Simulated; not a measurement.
Computed with an electronic-structure code on PBE0-D4/def2-TZVP structures; ΔE is electronic, products minus reactants. CBS: MP2 limit from def2 TZ/QZ plus the TZ coupled-cluster correction, frozen cores. This one scheme is used for every species. DFT in def2-TZVPP. def2 core potentials past Kr. For Y outer-core shells are correlated without core-valence functions, which leaves a few kJ/mol of doubt a bond.

Consider the ligand exchange at a Y–C bond: `[CH3][Y]([F])[F]` + H–F → `[F][Y]([F])[F]` + CH₄.

Q: Is it downhill or uphill in electronic energy at CCSD(T)/CBS, and by how much? (Estimate.)

A: the program gave: Downhill: ΔE = -2.64 eV.

Q: What do these levels give: B97M-V, r2SCAN0-D4, revPBE, PBE0, RPA@PBE/def2-TZVPP, HF/def2-QZVPP? (An estimate is asked.)

A: The calculation gave: B97M-V -2.78, r2SCAN0-D4 -2.69, revPBE -2.68, PBE0 -2.65, RPA@PBE/def2-TZVPP -2.55, HF/def2-QZVPP -2.85 eV.

Largest T1 diagnostic among the species: 0.015.

At CCSD(T), def2-SVP lies −0.34 eV from the extrapolated value and def2-TZVPP +0.05 eV. The D4 term adds +0.03 eV with B3LYP and +0.02 eV with PBE0; it sums over pairs of atoms, weighted by their polarisabilities, and B3LYP, whose exchange is more repulsive, gets the larger term. From r2SCAN to r2SCAN0 (25 % exact exchange), in def2-TZVPP and without D4, ΔE moves by +0.05 eV.

B3LYP here is the variant with VWN-RPA as its local correlation; programs differ in this.

Wall-clock times of runs on species here (2 to 7 atoms): PBE0-D4/def2-TZVPP single point (4 runs), 0.15 to 1.5 s each; B97M-V/def2-TZVPP single point (4 runs), 0.45 to 6.5 s each; MP2/def2-QZVPP single point (2 runs), 4.7 to 7 s each; CCSD(T)/def2-TZVPP single point (4 runs), 0.25 to 38 s each. They ran on 2 to 4 threads (processor not recorded). The program was a development build.
